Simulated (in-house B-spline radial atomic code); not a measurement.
**Response and correlation of the livermorium ion Lv¹¹²⁺**

Closed shell [He] 2s2. Computed with an all-electron radial atomic-structure program (B-spline basis): Dirac-Hartree-Fock, relativistic RPA (time-dependent Dirac-Hartree-Fock) for the response and second-order many-body perturbation theory for correlation, no-pair Dirac-Coulomb Hamiltonian, finite nucleus.

The configuration is carried over from the isoelectronic series.

Command:
```bash
python run_mb.py task.json out
```
Settings (nuclear radius in fm, box in bohr, cutoff in hartree):
```
basis_form          2
Z                   116
core_configuration  [He] 2s2
rms_radius          6.12259
mass_number         293
speed_of_light      137.036
box_radius          1.025
lmax                7
intervals           52
virtual_cutoff      336400.0
```

Run time, properties included: 0.2 s on 1 thread of Intel(R) Xeon(R) 6975P-C, with other jobs on the host.

```json
{"multipole (bohr³, bohr⁵, bohr⁷)": "dipole", "uncoupled": "1.4005e-05", "coupled RPA": "3.2935e-05"}
{"multipole (bohr³, bohr⁵, bohr⁷)": "quadrupole", "uncoupled": "2.4892e-09", "coupled RPA": "?"}
{"multipole (bohr³, bohr⁵, bohr⁷)": "octupole", "uncoupled": "6.3844e-12", "coupled RPA": "6.4218e-12"}
```

(1) What is the coupled quadrupole polarisability?

(2) Which subshells carry the dipole polarisability?

(3) What does the dipole shielding factor come to?

Dipole polarisability at imaginary frequency:

| u (Eh) | α(iu) (bohr³) |
| --- | --- |
| 0 | 3.293e-05 |
| 24 | 5.247e-06 |
| 60.1 | 3.054e-06 |
| 120 | 2.636e-06 |
| 180 | 2.447e-06 |
| 240 | 2.27e-06 |
| 360 | 1.914e-06 |
| 480 | 1.587e-06 |
| 601 | 1.312e-06 |
| 841 | 9.224e-07 |
| 1200 | 5.93e-07 |
| 1800 | 3.379e-07 |
| 2400 | 2.209e-07 |
| 3600 | 1.185e-07 |
| 6010 | 5.254e-08 |
| 12000 | 1.652e-08 |

(4) What dispersion coefficients follow for two such ions (the dispersion part alone)?

Lowest J = 1 odd-parity excitations:

```tsv
energy (eV)	oscillator strength	leading channel	weight
200.88	0.00165	2s1/2 → p1/2	1.0
14666	0.673	2s1/2 → p3/2	1.0
35516	0.265	2s1/2 → p1/2	1.0
39771	0.0984	2s1/2 → p3/2	1.0
47089	0.0548	2s1/2 → p1/2	1.0
48835	0.0391	2s1/2 → p3/2	1.0
52162	0.0208	2s1/2 → p1/2	1.0
53033	0.0188	2s1/2 → p3/2	1.0
```

Second-order correlation energy by the highest angular momentum of the excited pair (hartree): s -0.05924, p -0.3272, d -0.01078, f -0.002758, g -0.00101, h -0.0004562, i -0.0002369, k -0.0001132.

(5) What is the second-order correlation energy at the partial-wave limit?

Results:

(1) 2.5103e-09 atomic units, +1 % against the uncoupled value.

(2) 2s1/2 100.0 %, 1s1/2 -0.0 %.

(3) The dipole shielding factor is 0.021, against the exact N/Z = 4/116 = 0.034 of the non-relativistic theorem.

(4) C6 = (3/π)∫α(iu)²du = 1.002e-08 hartree·bohr⁶ and C8 = 2.638e-11 hartree·bohr⁸.

(5) The listed waves sum to -0.4018 hartree; extrapolating the increments as (l + 1/2)⁻⁴ gives -0.40203 hartree, -2.73 eV per electron.
